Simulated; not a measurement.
Species: Fr37+. Configuration: [Kr] 4d10 4f4.

Calculated with a radial shooting solver on a logarithmic mesh with Libxc functionals: scalar-relativistic Kohn-Sham, PBEsol, spin-polarised, spherical densities, finite nucleus; open shells are filled with parallel spins first (spin-orbit coupling, left out, can overturn this in heavy ions); Fermi nuclear charge, rms radius 5.6951 fm.

Energy parts (eV):
| part | energy |
|---|---|
| total | -638731.56 |
| kinetic | 737659.82 |
| electron-nucleus | -1530380.88 |
| Hartree | 163869.41 |
| exchange-correlation | -9879.91 |

Orbitals (lengths in bohr, moments of r in powers of bohr; r(max) is where P^2 peaks):
\begin{tabular}{lrrrr}
orbital & occ. & eigenvalue (eV) & r(max) & <r^4> \\ \hline
1s down & 1 & -102722.9 & 0.008958 & 2.627e-07 \\
1s up & 1 & -102722.9 & 0.008958 & 2.627e-07 \\
2s up & 1 & -19976.13 & 0.05255 & 0.00003694 \\
2s down & 1 & -19975.85 & 0.05255 & 0.00003693 \\
2p up & 3 & -17119.82 & 0.04427 & 0.00003195 \\
2p down & 3 & -17119.59 & 0.04427 & 0.00003194 \\
3s up & 1 & -6005.876 & 0.1482 & 0.001287 \\
3s down & 1 & -5999.766 & 0.1481 & 0.001284 \\
3p up & 3 & -5198.669 & 0.1495 & 0.001467 \\
3p down & 3 & -5192.339 & 0.1494 & 0.001463 \\
3d up & 5 & -4440.877 & 0.1219 & 0.001117 \\
3d down & 5 & -4435.989 & 0.1218 & 0.001112 \\
4s up & 1 & -2423.648 & 0.3236 & 0.02233 \\
4s down & 1 & -2415.217 & 0.3238 & 0.02241 \\
4p up & 3 & -2142.107 & 0.3401 & 0.02812 \\
4p down & 3 & -2134.221 & 0.3403 & 0.02825 \\
4d up & 5 & -1847.668 & 0.3382 & 0.03118 \\
4d down & 5 & -1839.795 & 0.3385 & 0.03139 \\
4f up & 4 & -1550.610 & 0.2849 & 0.02646 \\
4f down & 0 & -1541.369 & 0.2855 & 0.02678 \\
\end{tabular}

The highest occupied level is 4f up at -1550.6 eV. The spin density at the nucleus is -54.6 e/bohr^3 (1s 0.1, 2s -13.6, 3s -113.6, 4s 72.5). The electron density at the nucleus is 4.448e+06 e/bohr^3 (large components only). Summed over all electrons, <r^2> = 3.595 bohr^2, which gives a Langevin (diamagnetic) susceptibility term of -2.85 x 10^-6 cm^3/mol.

The run behind this needed 0.21 s on one thread (processor not recorded).
